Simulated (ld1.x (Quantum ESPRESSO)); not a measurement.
**Logarithmic derivatives: Mn (Z = 25), TM**

Mn (Z = 25), norm-conserving Troullier–Martins (Kleinman–Bylander form), made with ld1.x (Quantum ESPRESSO) 7.5 (PBE, scalar-relativistic). Core [Ne], reference 3s2 3p6 3d5 4s1 4p1. Waves: 3s (bound): rc 0.90 bohr; 3d (bound): rc 0.95 bohr; 3p (bound): rc 1.20 bohr. Local part: the p channel. Core correction: a·sin(br)/r model core, default radius (core density twice the valence density).

Occupied shells without a wave of their own: 4p, 4s. They enter only through the test configuration that unscreens the potential, and ld1.x also counts them in the model core charge.

The phase is arctan(r·u′/u) with u = r·R(r), unwrapped; energies in Ry, scanned from -8 to 5 Ry. A pole is an energy at which the radial function vanishes at the test radius. The pseudo phase is shifted by a multiple of π to meet the all-electron one at the reference energy, and phase errors are pseudo minus all-electron; the curves can meet again beyond the range given. Levels narrower than the energy grid can be missing from the lists of poles.

Problem. For each channel, where are the poles, and over which energies does the pseudopotential scatter like the atom?

Solution.

```tsv
channel	radius (bohr)	reference energy (Ry)	poles, all-electron	poles, pseudo	unbroken range about the reference energy with phases within 0.05 rad	phase error 1 Ry above the reference energy (rad)
s	1.30	-6.43	-4.43	-4.45	below 3.8	-0.001
p	1.30	-4.13	-1.83	-1.85	the whole range	-0.001
d	1.30	-0.61	1.95	1.95	the whole range	+0.000
```

ld1.x takes every shell without a wave as core, so the model core holds the 4p, 4s electrons as well and exchange and correlation see them twice. This cancels in the reference configuration, but the file is broken for other ones, and its errors say nothing about a proper core correction.

Phases in the p channel:

| E (Ry) | all-electron | pseudo |
| --- | --- | --- |
| -8.00 | 1.117 | 1.115 |
| -7.76 | 1.093 | 1.091 |
| -7.52 | 1.064 | 1.062 |
| -7.28 | 1.030 | 1.028 |
| -7.04 | 0.990 | 0.987 |
| -6.80 | 0.940 | 0.937 |
| -6.56 | 0.877 | 0.874 |
| -6.32 | 0.797 | 0.794 |
| -6.08 | 0.693 | 0.689 |
| -5.84 | 0.553 | 0.549 |
| -5.60 | 0.366 | 0.361 |
| -5.36 | 0.123 | 0.119 |
| -5.12 | -0.166 | -0.169 |
| -4.88 | -0.461 | -0.463 |
| -4.64 | -0.719 | -0.720 |
| -4.40 | -0.921 | -0.921 |
| -4.16 | -1.072 | -1.072 |
| -3.92 | -1.185 | -1.185 |
| -3.68 | -1.272 | -1.272 |
| -3.44 | -1.339 | -1.340 |
| -3.20 | -1.393 | -1.394 |
| -2.96 | -1.437 | -1.438 |
| -2.72 | -1.474 | -1.475 |
| -2.48 | -1.505 | -1.506 |
| -2.24 | -1.532 | -1.533 |
| -2.00 | -1.556 | -1.557 |
| -1.76 | -1.576 | -1.578 |
| -1.52 | -1.595 | -1.597 |
| -1.28 | -1.612 | -1.615 |
| -1.04 | -1.628 | -1.630 |
| -0.80 | -1.642 | -1.645 |
| -0.56 | -1.656 | -1.659 |
| -0.32 | -1.669 | -1.672 |
| -0.08 | -1.681 | -1.685 |
| 0.16 | -1.693 | -1.697 |
| 0.40 | -1.704 | -1.708 |
| 0.64 | -1.715 | -1.720 |
| 0.88 | -1.726 | -1.731 |
| 1.12 | -1.736 | -1.742 |
| 1.36 | -1.747 | -1.753 |
| 1.60 | -1.757 | -1.764 |
| 1.84 | -1.768 | -1.776 |
| 2.08 | -1.778 | -1.787 |
| 2.32 | -1.789 | -1.799 |
| 2.56 | -1.800 | -1.811 |
| 2.80 | -1.812 | -1.823 |
| 3.04 | -1.823 | -1.836 |
| 3.28 | -1.835 | -1.849 |
| 3.52 | -1.848 | -1.863 |
| 3.76 | -1.861 | -1.878 |
| 4.00 | -1.874 | -1.893 |
| 4.24 | -1.889 | -1.910 |
| 4.48 | -1.904 | -1.928 |
| 4.72 | -1.921 | -1.947 |
| 4.96 | -1.938 | -1.968 |

Run time: the run behind this took 1.1 s on one thread (processor not recorded).
